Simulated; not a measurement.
Start from `N=CC[TeH]` and change one atom or group to get `N=C[CH2][SnH3]`.

PBE0-D4/def2-TZVP geometries, multiplicity 1. Each molecule was computed in one conformer, which needn't be the lowest.

Elements past krypton have def2 core potentials.  Spin–orbit coupling is left out; it splits and shifts lone-pair levels of the heavy atoms by tenths of an eV.

| property | `N=CC[TeH]` |
| --- | --- |
| LUMO energy (PBE/def2-TZVPP) / eV | -2.05 |
| HOMO–LUMO gap (PBE0/def2-TZVPP) / eV | 5.21 |
| LUMO energy (ωB97M-V/def2-TZVPP) / eV | 0.75 |
| HOMO–LUMO gap (PBE/def2-TZVPP) / eV | 3.28 |
| HOMO energy (PBE/def2-TZVPP) / eV | -5.33 |
| HOMO energy (B3LYP/def2-TZVPP) / eV | -6.15 |

(1) Give the same properties after the change, and the shifts. (An estimate is asked.)

Answers

(1) Computed: 
```json
{"property": "LUMO energy (PBE/def2-TZVPP) / eV", "`N=C[CH2][SnH3]`": "-1.44", "shift": "0.61"}
{"property": "HOMO–LUMO gap (PBE0/def2-TZVPP) / eV", "`N=C[CH2][SnH3]`": "7.08", "shift": "1.87"}
{"property": "LUMO energy (ωB97M-V/def2-TZVPP) / eV", "`N=C[CH2][SnH3]`": "1.32", "shift": "0.57"}
{"property": "HOMO–LUMO gap (PBE/def2-TZVPP) / eV", "`N=C[CH2][SnH3]`": "4.59", "shift": "1.31"}
{"property": "HOMO energy (PBE/def2-TZVPP) / eV", "`N=C[CH2][SnH3]`": "-6.03", "shift": "-0.70"}
{"property": "HOMO energy (B3LYP/def2-TZVPP) / eV", "`N=C[CH2][SnH3]`": "-7.30", "shift": "-1.15"}
```

With PBE0 the HOMO falls by 1.15 eV and the LUMO rises by 0.71 eV, so the gap widens by about 1.86 eV. PBE moves the HOMO by -0.70 eV and ωB97M-V by -1.34 eV.

Positive LUMOs are unbound, so they and the gaps depend on the basis.

B3LYP here is the variant with VWN-RPA as its local correlation; programs differ in this.

Wall-clock times of runs on species here (9 to 11 atoms): PBE0-D4/def2-TZVPP single point (2 runs), 2.4 to 2.6 s each; B97M-V/def2-TZVPP single point, 7.5 s; wB97M-V/def2-TZVPP single point (2 runs), 10 to 11 s each; PBE0-D4/def2-TZVP relaxation (2 runs), 25 to 43 s each; PBE0-D4/def2-TZVP vibrational analysis, 1.7 min. They ran on 4 threads of Arm Neoverse V1. The hosts were shared, so the times are rough. The program was a development build.
